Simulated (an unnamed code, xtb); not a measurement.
## Isomers of C6H5Br in order of energy

4 gas-phase structures of C6H5Br, from a drawn sample of its isomers (lower ones may exist). Each was relaxed with GFN2-xTB:

A. `Brc1ccccc1`, a singlet
B. `C=C1C=C(Br)C1=C`, a singlet
C. `BrC1=C[C@@H]2[C@@H]3[C@H]1[C@H]23`, a singlet
D. `BrC=C1C=CC=C1`, a singlet

Task: Make a reasoned guess at their ranking by r2SCAN-D4/def2-SVP single-point energy.

Result: Calculated order at r2SCAN-D4/def2-SVP: A (0.0), D (36.1), B (65.5), C (74.3) kcal/mol.

Energies above the lowest of each column, in kcal/mol; the last columns are at PBE0-D3(BJ)/def2-SVP geometries and were run for some of them only (a dash: not run or not comparable):

| structure | GFN2-xTB | HF/STO-3G | r2SCAN-D4/def2-SVP | PBE0-D3(BJ)/def2-SVP | CCSD(T)/def2-SVP + ΔMP2/def2-TZVPP |
| --- | --- | --- | --- | --- | --- |
| A | 0.0 | 0.0 | 0.0 | 0.0 | 0.0 |
| D | 32.1 | 43.0 | 36.1 | 36.0 | 32.7 |
| B | 59.1 | 77.1 | 65.5 | 65.0 | 61.4 |
| C | 51.8 | 66.6 | 74.3 | – | – |

Every level run on A puts it lowest or level with the lowest. Frequencies (GFN2-xTB) were run for A, B, D alone. ΔMP2 is the change of the MP2 energy from the smaller to the larger basis.

Over these structures GFN2-xTB departs from r2SCAN-D4/def2-SVP by 7.1 kcal/mol on average once a common shift is removed. The r2SCAN-D4/def2-SVP energy: about 2.3 s on a shared host (unnamed code).

Hardware for the timed runs behind this: 4 threads of Arm Neoverse V1. The machines were shared with other jobs. The unnamed code was a development build.
